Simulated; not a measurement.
Reactions of CH$_{7}$InN$_{2}$ (`[CH3][In]([NH2])[NH2]`).

Computed with an electronic-structure code on PBE0-D4/def2-TZVP structures; ΔE is electronic, products minus reactants. CBS: MP2 limit from def2 TZ/QZ plus the TZ coupled-cluster correction, frozen cores. This one scheme is used for every species. Functionals use def2-TZVPP. Elements past krypton have def2 core potentials. For Br, Ge, In, Ta, Te outer-core shells are correlated without core-valence functions, which leaves a few kJ/mol of doubt a bond. Scalar relativity is left out up to krypton. Each species was taken in one conformer, which may not be the lowest.

| reaction | PBE-D4 (kJ/mol) | ωB97X-V (kJ/mol) | CCSD/CBS(def2) (kJ/mol) | B2PLYP (kJ/mol) | CCSD(T)/CBS(def2) (kJ/mol) |
| --- | --- | --- | --- | --- | --- |
| `[CH3][In]([NH2])[NH2]` + H₂Te → `[CH3][In]([NH2])[TeH]` + NH₃ | -127 | -120 | -127 | -124 | -127 |
| `[CH3][In]([NH2])[NH2]` + `[OH][In]([Cl])[Br]` → `C[O][In]([Cl])[Br]` + `[NH2][InH][NH2]` | 80 | 77 | 88 | 83 | 89 |
| `[CH3][In]([NH2])[NH2]` + `O[SiH2]N[SiH2]Cl` → `CO[SiH2]N[SiH2]Cl` + `[NH2][InH][NH2]` | 72 | 67 | 81 | 77 | 82 |
| `[CH3][In]([NH2])[NH2]` + `[NH2][Ta](=[O])([OH])[F]` → `[CH3][In]([NH2])[OH]` + `[NH2][Ta]([NH2])(=[O])[F]` | 20 | 25 | 22 | 22 | 21 |
| `[CH3][In]([NH2])[NH2]` + `Cl[SiH2]S[SiH2]Cl` → `[NH2][In]([NH2])[Cl]` + `C[SiH2]S[SiH2]Cl` | -42 | -46 | -43 | -44 | -41 |
| `[CH3][In]([NH2])[NH2]` + CH₃OH → `C[O][In]([CH3])[NH2]` + NH₃ | -27 | -24 | -22 | -25 | -24 |
| `[CH3][In]([NH2])[NH2]` + `C[SiH2][TeH]` → `[CH3][In]([NH2])[SiH2][TeH]` + CH₃NH₂ | 37 | 51 | 56 | 54 | 55 |
| `[CH3][In]([NH2])[NH2]` + HCl → `[CH3][In]([NH2])[Cl]` + NH₃ | -126 | -128 | -125 | -127 | -123 |
| `[CH3][In]([NH2])[NH2]` + `CC[NH][GeH3]` → `[CH3][In]([NH2])[GeH3]` + `CCNN` | 88 | 103 | 115 | 110 | 116 |
| `[CH3][In]([NH2])[NH2]` + NH₃ → `[NH2][In]([NH2])[NH2]` + CH₄ | -21 | -24 | -24 | -25 | -24 |

Largest T1 diagnostic: 0.020, for `[NH2][Ta](=[O])([OH])[F]`.

Wall times of runs on species here (2 to 14 atoms): PBE-D4/def2-TZVPP single point (27 runs), 0.25 to 7.5 s each on 2 to 4 threads, plus one NVIDIA H100 GPU for 4 of the runs; PBE0-D4/def2-TZVP vibrational analysis (23 runs), 1.5 s to 3.9 min each on 2 to 4 threads, plus one NVIDIA H100 GPU for 7 of the runs. They ran on various AMD EPYC, Arm Neoverse and Intel Xeon processors (where recorded). Some hosts and some GPUs were shared, so the times are rough. The program was a development build.
